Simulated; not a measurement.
`F[Si](F)(F)[Si](F)(F)F` + `C[O][AlH2]` → `CO[Si](F)(F)F` + `F[Si](F)(F)[AlH2]`  (redistribution)

Calculated with an electronic-structure code (gas phase, PBE0-D4/def2-TZVP geometries, no zero-point term in ΔE). CCSD(T)/CBS is the MP2 limit (def2-TZVPP, def2-QZVPP) plus CCSD(T) − MP2 in def2-TZVPP, frozen cores. DFT in def2-TZVPP. Each species was taken in one conformer, which may not be the lowest.

`F[Si](F)(F)[Si](F)(F)F`:

Z-matrix (Å, degrees):
```
Si
F 1 1.574
F 1 1.574 2 108.3
F 1 1.574 2 108.3 3 -117.3
Si 1 2.331 2 110.6 3 121.4
F 5 1.574 1 110.6 2 59.5
F 5 1.574 1 110.6 2 179.5
F 5 1.574 1 110.6 2 -60.5
```

`C[O][AlH2]`:

Cartesian coordinates in Å:
```
C 0.922 -0.747 -0.427
O -0.221 -0.499 0.337
Al -1.192 0.856 0.589
H 1.741 -1.082 0.219
H 1.264 0.140 -0.976
H 0.723 -1.541 -1.154
H -0.823 2.207 -0.154
H -2.415 0.666 1.566
```

`CO[Si](F)(F)F`:

Cartesian coordinates in Å:
```
C -1.335 0.306 -0.285
O 0.039 0.403 -0.619
Si 1.268 -0.230 0.178
F 1.363 0.310 1.653
F 2.589 0.140 -0.577
F 1.168 -1.797 0.278
H -1.898 0.846 -1.045
H -1.532 0.758 0.691
H -1.662 -0.736 -0.273
```

`F[Si](F)(F)[AlH2]`:

```xyz
7

F    -1.032   -0.598    1.858
Si   -0.171   -0.835    0.546
F    -0.948   -1.939   -0.293
F     1.183   -1.513    1.029
Al    0.235    1.210   -0.770
H    -0.359    2.590   -0.278
H     1.093    1.086   -2.093
```

Problem. Is it downhill or uphill in electronic energy at CCSD(T)/CBS, and by how much? (Estimate.)

Solution. The calculation gave: Downhill: ΔE = -3.6 kJ/mol.

Problem. What do these levels give: B97M-V, CAM-B3LYP-D4, B2PLYP, revPBE, CCSD/def2-TZVPP, HF/CBS(def2)? (Best estimate.)

Solution. The program gave: B97M-V 8.1, CAM-B3LYP-D4 3.2, B2PLYP 2.8, revPBE 7.3, CCSD/def2-TZVPP -5.5, HF/CBS(def2) -15.6 kJ/mol.

Largest T1 diagnostic among the species: 0.013.

In def2-TZVPP, CCSD(T) changes the Hartree–Fock value by +12.5 kJ/mol (the triples alone add +2.5 kJ/mol) and MP2 changes it by +17.5 kJ/mol. From PBE to PBE0 (25 % exact exchange), in def2-TZVPP and without D4, ΔE moves by −8.7 kJ/mol.

Wall times of runs on species here (7 to 9 atoms): PBE0-D4/def2-TZVPP single point (4 runs), 0.9 to 6 s each on 2 to 4 threads; B3LYP-D4/def2-TZVPP single point (4 runs), 1.1 to 11 s each on 2 to 4 threads; PBE0-D4/def2-TZVP relaxation (4 runs), 7 to 27 s each on 2 to 4 threads, plus one NVIDIA H100 GPU for one of the runs; PBE0-D4/def2-TZVP vibrational analysis (4 runs), 27 s to 2 min each on 2 to 4 threads, plus one NVIDIA H100 GPU for one of the runs. They ran on various AMD EPYC, Arm Neoverse and Intel Xeon processors. The hosts and some GPUs were shared, so the times are rough. The program was a development build.
